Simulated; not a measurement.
Species: Bk+. Configuration: [Rn] 5f9 7s1 (the NIST ground configuration). Calculated with a radial shooting solver on a logarithmic mesh with Libxc functionals: Dirac Kohn-Sham, PW91, spin-unpolarised, spherical densities, finite nucleus; open shells are shared between the two j in proportion to 2j + 1; Fermi nuclear charge, rms radius 5.82 fm (estimated from 0.836 A^(1/3) + 0.57 fm).

Unscreened Slater integrals over Kohn-Sham orbitals (hartree). Large and small components are both included. Empty in this configuration: 6d3/2.

integral,value
"F0(7s1/2,7s1/2)",0.24852
"F0(7s1/2,5f7/2)",0.31343
"G3(7s1/2,5f7/2)",0.020541
"F0(7s1/2,5f5/2)",0.31455
"G3(7s1/2,5f5/2)",0.018772
"F0(7s1/2,6p3/2)",0.30329
"G1(7s1/2,6p3/2)",0.038515
"F0(7s1/2,6d3/2)",0.27086
"G2(7s1/2,6d3/2)",0.10909
"F0(5f7/2,5f7/2)",0.72904
"F2(5f7/2,5f7/2)",0.35279
"F4(5f7/2,5f7/2)",0.22763
"F6(5f7/2,5f7/2)",0.16621
"F0(5f7/2,5f5/2)",0.74241
"F2(5f7/2,5f5/2)",0.36010
"F4(5f7/2,5f5/2)",0.23264
"G2(5f7/2,5f5/2)",0.35957
"G4(5f7/2,5f5/2)",0.23237
"G6(5f7/2,5f5/2)",0.16979
"F0(5f7/2,6p3/2)",0.57677
"F2(5f7/2,6p3/2)",0.24983
"G2(5f7/2,6p3/2)",0.16699
"G4(5f7/2,6p3/2)",0.12155
"F0(5f7/2,6d3/2)",0.39424
"F2(5f7/2,6d3/2)",0.12152
"G3(5f7/2,6d3/2)",0.055204
"G5(5f7/2,6d3/2)",0.040473
"F0(5f5/2,5f5/2)",0.75640
"F2(5f5/2,5f5/2)",0.36812
"F4(5f5/2,5f5/2)",0.23820
"F0(5f5/2,6p3/2)",0.58303
"F2(5f5/2,6p3/2)",0.24822
"G2(5f5/2,6p3/2)",0.16016
"G4(5f5/2,6p3/2)",0.11750
"F0(5f5/2,6d3/2)",0.39638
"F2(5f5/2,6d3/2)",0.11811
"G1(5f5/2,6d3/2)",0.071716
"G3(5f5/2,6d3/2)",0.051032
"F0(6p3/2,6p3/2)",0.51176
"F2(6p3/2,6p3/2)",0.27835
"F0(6p3/2,6d3/2)",0.37524
"F2(6p3/2,6d3/2)",0.17027
"G1(6p3/2,6d3/2)",0.18913
"G3(6p3/2,6d3/2)",0.11633
"F0(6d3/2,6d3/2)",0.31127
"F2(6d3/2,6d3/2)",0.15851

The run behind this took 0.22 s of wall time on one thread (processor not recorded).
